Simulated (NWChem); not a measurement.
```json
[
 {"": "A", "SMILES": "C([SiH](F)F)N", "formula": "CH5F2NSi", "geometry optimised at": "PBE0/def2-SVP"},
 {"": "B", "SMILES": "CN(C)[Si]F", "formula": "C2H6FNSi, singlet", "geometry optimised at": "B3LYP/6-31G* (spherical d)"},
 {"": "C", "SMILES": "N[SiH2]C(F)F", "formula": "CH5F2NSi", "geometry optimised at": "PBE0/def2-SVP"},
 {"": "D", "SMILES": "s1c(c(cc1)O)F", "formula": "C4H3FOS", "geometry optimised at": "PBE0/def2-SVP"}
]
```

Task: Rank by dipole moment, lowest first, as NWChem gives it at Hartree-Fock/def2-SVP. Flexible species stand in one conformer each, which need not be the lowest.

Result: D (0.88 D), A (1.82 D), B (2.50 D), C (3.16 D)
